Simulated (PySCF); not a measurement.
Isomers of C5H14FNSi2, mass 163.065 u with the commonest isotopes. Theory: PBE0/pcSseg-1 in PySCF (dipole) on a GFN2-xTB geometry, gas phase. One conformer each, none proved a minimum here; rigid rotors.

Task: Order these by rotational constant C, largest first.
A. `[F:1][SiH2:2][N:3]([CH2:4][CH2:5][SiH3:6])[CH:7]1[CH2:8][CH2:9]1` with F1–Si2–N3–C4 -71°, Si2–N3–C4–C5 83°, N3–C4–C5–Si6 -176°, Si2–N3–C7–C8 58°
B. `[CH3:1][C@H:2]([SiH3:3])[N:4]([SiH2:5][F:6])[CH:7]1[CH2:8][CH2:9]1` with C1–C2–N4–Si5 65°, C2–N4–Si5–F6 23°, C2–N4–C7–C8 90°
C. `[F:1][SiH2:2][CH2:3][N:4]([CH2:5][SiH3:6])[CH:7]1[CH2:8][CH2:9]1` with F1–Si2–C3–N4 89°, Si2–C3–N4–C5 -55°, C3–N4–C5–Si6 -67°, C3–N4–C7–C8 149°
D. `[CH3:1][Si@H:2]([F:3])[N:4]([CH2:5][SiH3:6])[CH:7]1[CH2:8][CH2:9]1` with C1–Si2–N4–C5 142°, Si2–N4–C5–Si6 90°, Si2–N4–C7–C8 -73°

Result: B (696.7 MHz), D (634.5 MHz), C (561.0 MHz), A (499.7 MHz).

Task: Order these by rotational constant B, largest first.
A. `[CH3:1][CH2:2][Si@@H:3]([NH:4][SiH3:5])[C:6]1([F:7])[CH2:8][CH2:9]1` with C1–C2–Si3–N4 82°, C2–Si3–N4–Si5 -44°, C2–Si3–C6–F7 -168°
B. `[F:1][SiH2:2][N:3]([CH2:4][CH2:5][SiH3:6])[CH:7]1[CH2:8][CH2:9]1` with F1–Si2–N3–C4 -71°, Si2–N3–C4–C5 83°, N3–C4–C5–Si6 -176°, Si2–N3–C7–C8 58°
C. `[F:1][SiH2:2][CH2:3][N:4]([CH2:5][SiH3:6])[CH:7]1[CH2:8][CH2:9]1` with F1–Si2–C3–N4 89°, Si2–C3–N4–C5 -55°, C3–N4–C5–Si6 -67°, C3–N4–C7–C8 149°
D. `[CH3:1][Si@H:2]([F:3])[N:4]([CH2:5][SiH3:6])[CH:7]1[CH2:8][CH2:9]1` with C1–Si2–N4–C5 142°, Si2–N4–C5–Si6 90°, Si2–N4–C7–C8 -73°
E. `[CH3:1][C@H:2]([SiH3:3])[N:4]([SiH2:5][F:6])[CH:7]1[CH2:8][CH2:9]1` with C1–C2–N4–Si5 65°, C2–N4–Si5–F6 23°, C2–N4–C7–C8 90°

Result: D (970.8 MHz), E (871.0 MHz), C (839.7 MHz), A (742.5 MHz), B (703.4 MHz).

Task: Order these by rotational constant A, smallest first.
A. `[CH3:1][Si@H:2]([F:3])[N:4]([CH2:5][SiH3:6])[CH:7]1[CH2:8][CH2:9]1` with C1–Si2–N4–C5 142°, Si2–N4–C5–Si6 90°, Si2–N4–C7–C8 -73°
B. `[CH3:1][CH2:2][Si@@H:3]([NH:4][SiH3:5])[C:6]1([F:7])[CH2:8][CH2:9]1` with C1–C2–Si3–N4 82°, C2–Si3–N4–Si5 -44°, C2–Si3–C6–F7 -168°
C. `[CH3:1][C@H:2]([SiH3:3])[N:4]([SiH2:5][F:6])[CH:7]1[CH2:8][CH2:9]1` with C1–C2–N4–Si5 65°, C2–N4–Si5–F6 23°, C2–N4–C7–C8 90°
D. `[F:1][SiH2:2][CH2:3][N:4]([CH2:5][SiH3:6])[CH:7]1[CH2:8][CH2:9]1` with F1–Si2–C3–N4 89°, Si2–C3–N4–C5 -55°, C3–N4–C5–Si6 -67°, C3–N4–C7–C8 149°
E. `[F:1][SiH2:2][N:3]([CH2:4][CH2:5][SiH3:6])[CH:7]1[CH2:8][CH2:9]1` with F1–Si2–N3–C4 -71°, Si2–N3–C4–C5 83°, N3–C4–C5–Si6 -176°, Si2–N3–C7–C8 58°

Result: D (1279 MHz), E (1326 MHz), A (1361 MHz), B (1555 MHz), C (1595 MHz).

```csv
SMILES,point group,Ia (u·Å²),Ib (u·Å²),Ic (u·Å²),κ,μa (D),μb (D),μc (D)
F[SiH2]N(CC[SiH3])C1CC1,C1,381.07,718.50,1011.35,-0.51,0.61,1.94,0.44
C[C@H]([SiH3])N([SiH2]F)C1CC1,C1,316.89,580.25,725.36,-0.61,2.22,1.31,0.11
F[SiH2]CN(C[SiH3])C1CC1,C1,395.05,601.85,900.84,-0.22,1.84,1.09,0.06
CC[Si@@H](N[SiH3])C1(F)CC1,C1,325.09,680.62,901.09,-0.63,0.09,1.29,0.81
C[Si@H](F)N(C[SiH3])C1CC1,C1,371.46,520.59,796.45,-0.07,0.02,2.21,0.46
CC[C@@H]1C[C@H]1N([SiH3])[SiH2]F,C1,314.05,709.89,888.72,-0.72,2.30,0.78,0.32
```

Run times: 6 timed runs behind this (PBE0/pcSseg-1 NMR shielding; inputs of 23 atoms) needed 96 s to 3.2 min of wall time each (median 97 s), on one thread of Arm Neoverse N1 or Intel Xeon at 2.5 GHz. The hosts were shared with other jobs, which can slow a run.
